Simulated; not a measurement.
Values are calculated unless marked as measured or tabulated.
Polarisability of the curium ion Cm+, [Rn] 5f7 7s2, at imaginary frequency. Code: a radial shooting solver on a logarithmic mesh with Libxc functionals. Model: scalar-relativistic Kohn-Sham, LB94 model potential, spin-polarised, spherical densities, finite nucleus; open shells are filled with parallel spins first (spin-orbit coupling, left out, can overturn this in heavy ions); Fermi nuclear charge, rms radius 5.8153 fm. Response by self-consistent Sternheimer equations with the Hartree and adiabatic LDA kernel, the relativistic mass of each level held fixed and spin-orbit coupling left out.

w (hartree)  alpha1(iw) (bohr^3)
0.00266                    53.59
0.0143                     53.40
0.0360                     52.37
0.0697                     49.33
0.118                      43.17
0.186                      34.23
0.280                      24.71
0.413                      16.85
0.605                      11.27
0.892                      7.475
1.35                       4.778
2.12                       2.789
3.59                       1.389
6.94                      0.5232
17.5                      0.1165

Static values: alpha1 = 53.60 bohr^3 (7.942 angstrom^3; uncoupled 96.41). C6 = 600.2, triple-dipole C9 = 22090 atomic units. One-pole (London) frequency 4 C6 / (3 alpha1^2) = 0.279 hartree, against 0.521 for minus the highest occupied eigenvalue.

Cost: the calculation behind this took 2.8 s of wall time on one thread (processor not recorded).
